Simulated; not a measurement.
All-electron atom: W III in [Xe] 4f14 5d2 6p2 (not the ground configuration). All-electron calculation, scalar-relativistic Kohn-Sham, LDA (Slater exchange, Perdew-Wang correlation), spin-unpolarised, spherical densities, point nucleus. Program: a radial shooting solver on a logarithmic mesh with Libxc functionals.

X-ray form factor f0, the Fourier transform of the density (f0(0) = 72):

| sin(theta)/lambda (1/angstrom) | f0 (electrons) |
|---|---|
| 0.05 | 71.031 |
| 0.1 | 68.568 |
| 0.15 | 65.440 |
| 0.2 | 62.162 |
| 0.25 | 58.873 |
| 0.3 | 55.595 |
| 0.4 | 49.287 |
| 0.5 | 43.676 |
| 0.6 | 38.884 |
| 0.8 | 31.267 |
| 1 | 25.566 |
| 1.25 | 20.595 |
| 1.5 | 17.453 |
| 2 | 13.801 |

Run time: the calculation behind this took 0.24 s on one thread of Intel Xeon Platinum 8259CL. The host was shared with other jobs, which can slow a run.
